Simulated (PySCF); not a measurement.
Zero-point energy (kcal/mol) of eight compounds of closed-shell metals: PBE-D3(BJ) beside PBE0-D3(BJ), computed with PySCF for isolated molecules in the bases named; differences from unrounded values. The eight are the first of their class met in an unordered collection, after screening for sound electronic states; none was chosen by its value. Each level has its own optimised geometry.

```
molecule                                                                                                                                    basis  PBE0-D3(BJ)
---------------------------------------------------------------------------------------------------------------------------------------  --------  -----------
Al(Cl)(Br)(NH2) (AlBrClH₂N), SMILES [NH2][Al]([Cl])[Br]                                                                                  def2-SVP        18.04
Al(All)(F)(OH) (C₃H₆AlFO), SMILES C=C[CH2][Al]([OH])[F]                                                                                  def2-SVP        54.09
Al(OH)3(PH3) (AlH₆O₃P), SMILES P.[OH][Al]([OH])[OH] (of its parts, which are bonded in the computed structure), neutral, multiplicity 1  def2-SVP        42.33
C₃H₇AlO, SMILES [CH]([Al]([OH])[CH3])=C                                                                                                  def2-SVP        57.15
GaF₂Br, SMILES [F][Ga]([F])[Br]                                                                                                          def2-SVP         3.27
Al(H)(Me)(OEt) (C₃H₉AlO), SMILES CC[O][AlH][CH3]                                                                                         def2-SVP        70.85
Ga(NH2)3 (GaH6N3), SMILES [NH2][Ga]([NH2])[NH2]                                                                                          def2-SVP        47.26
Al(F)(OMe)2 (C₂H₆AlFO₂), SMILES C[O][Al]([F])[O]C                                                                                        def2-SVP        54.74
```

Problem. Estimate the PBE-D3(BJ) values and say how PBE-D3(BJ) differs from PBE0-D3(BJ) over the set. (Estimate from the structure and the level; the computed values follow.)

Solution. 
```json
[
 {"molecule": "Al(Cl)(Br)(NH2) (AlBrClH₂N), SMILES [NH2][Al]([Cl])[Br]", "PBE-D3(BJ)": "17.42", "difference": "-0.63"},
 {"molecule": "Al(All)(F)(OH) (C₃H₆AlFO), SMILES C=C[CH2][Al]([OH])[F]", "PBE-D3(BJ)": "52.33", "difference": "-1.75"},
 {"molecule": "Al(OH)3(PH3) (AlH₆O₃P), SMILES P.[OH][Al]([OH])[OH] (of its parts, which are bonded in the computed structure), neutral, multiplicity 1", "PBE-D3(BJ)": "40.72", "difference": "-1.61"},
 {"molecule": "C₃H₇AlO, SMILES [CH]([Al]([OH])[CH3])=C", "PBE-D3(BJ)": "55.34", "difference": "-1.81"},
 {"molecule": "GaF₂Br, SMILES [F][Ga]([F])[Br]", "PBE-D3(BJ)": "3.11", "difference": "-0.16"},
 {"molecule": "Al(H)(Me)(OEt) (C₃H₉AlO), SMILES CC[O][AlH][CH3]", "PBE-D3(BJ)": "68.59", "difference": "-2.26"},
 {"molecule": "Ga(NH2)3 (GaH6N3), SMILES [NH2][Ga]([NH2])[NH2]", "PBE-D3(BJ)": "45.91", "difference": "-1.35"},
 {"molecule": "Al(F)(OMe)2 (C₂H₆AlFO₂), SMILES C[O][Al]([F])[O]C", "PBE-D3(BJ)": "52.80", "difference": "-1.93"}
]
```
PBE-D3(BJ) lies below PBE0-D3(BJ) in 8 and above it in 0 of the eight; the mean signed difference is -1.44 and the largest -2.26 kcal/mol.
